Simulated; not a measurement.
The numbers below are computed, except where a source is named.
All-electron atom: Cm LXXXV in [Ne] 3s2.

Level of theory: Dirac Kohn-Sham, relativistic LDA (MacDonald-Vosko exchange, VWN5 correlation), spin-unpolarised, spherical densities, finite nucleus; Fermi nuclear charge, rms radius 5.8153 fm (a radial shooting solver on a logarithmic mesh with Libxc functionals).

Energy parts (eV):
| part | energy |
|---|---|
| total | -571636.38 |
| kinetic | 761085.96 |
| electron-nucleus | -1365978.31 |
| Hartree | 36842.59 |
| exchange-correlation | -3586.62 |

Orbitals (lengths in bohr, moments of r in powers of bohr; <r^-3> diverges for s and p1/2; r(90%) holds 90 % of the orbital's charge):
orbital  occ.  eigenvalue (eV)       <r^4>  <r^-3>      <r>  r(90%)  small-component weight
1s1/2       2        -136079.8   1.584e-07       -  0.01287  0.0239                1.40e-01
2s1/2       2        -32469.11  0.00001984       -  0.05253  0.0832                3.39e-02
2p1/2       2        -31810.16  0.00001106       -  0.04220  0.0717                3.40e-02
2p3/2       4        -27012.77  0.00002182   42240  0.05255  0.0852                2.85e-02
3s1/2       2        -13279.03   0.0005389       -   0.1286   0.189                1.36e-02
3p1/2       0        -13047.60   0.0004326       -   0.1192   0.180                1.35e-02
3p3/2       0        -11710.56   0.0006714   13020   0.1345   0.200                1.20e-02
4s1/2       0        -7100.900    0.005932       -   0.2404   0.341                7.21e-03

The highest occupied level is 3s1/2 at -13279.0 eV. The density falls to 0.001 e/bohr^3 at r = 0.39 bohr. For comparison, the ionisation energy in NIST's Atomic Spectra Database is 13350 eV (theoretical). In exact Kohn-Sham theory the highest level is minus the ionisation energy, but local and semilocal functionals leave it too shallow, through self-interaction and a potential that decays too fast; potentials with the right tail come closer. The electron density at the nucleus is 8.443e+06 e/bohr^3.

The run behind this took 0.05 s of wall time on one thread (processor not recorded).
